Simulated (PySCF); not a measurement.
**Spinor energies of Po⁷⁹⁺ (polonium, charge +79)**

Start: [He] 2s2 2p1; 2p1/2 filled at m_j = +1/2. Calculated with PySCF 2.14 in an uncontracted even-tempered set (16 s from 73 bohr⁻², ratio 2.4; 13 p from 94 bohr⁻², ratio 2.4; 5 d from 300 bohr⁻², ratio 2.6; 4 f from 450 bohr⁻², ratio 2.6): generalised Hartree-Fock with the X2C-1e Hamiltonian and a Gaussian nucleus; one run each with spin-orbit coupling (SO) switched off, then screened by Boettger's factors.

| spinor shell | electrons | ε, spin-free (eV) | ε, screened SO (eV) | weight of nominal j (screened SO) | rms radius, screened SO (bohr) |
| --- | --- | --- | --- | --- | --- |
| 1s1/2 | 2 | -103691.7 | -103629.8 | 1.000 | 0.0174 |
| 2s1/2 | 2 | -25657.7 | -25638.5 | 1.000 | 0.0681 |
| 2p1/2 | 1 | -23452.7 | -25388.7 | 1.000 | 0.0569 |

| quantity | spin-free | screened SO |
| --- | --- | --- |
| E (hartree) | -10600.51342 | -10671.65104 |
| M_J | 1/2 | 1/2 |
| ⟨J²⟩ | 0.750 | 0.750 |
| ⟨L²⟩ | 2.000 | 2.000 |
| ⟨S²⟩ | 0.750 | 0.750 |

Each row is a mean over spinors that exchange with the open shell spreads.

Breit and QED terms are absent; they matter most for the inner s and p1/2 levels.

Densities and radii are taken from the X2C orbitals without a picture-change correction, which distorts them close to the nucleus.

Without spin-orbit coupling the j labels of p, d and f shells carry no meaning; the spin-free column gives the mean over the occupied spinors of each nl shell.
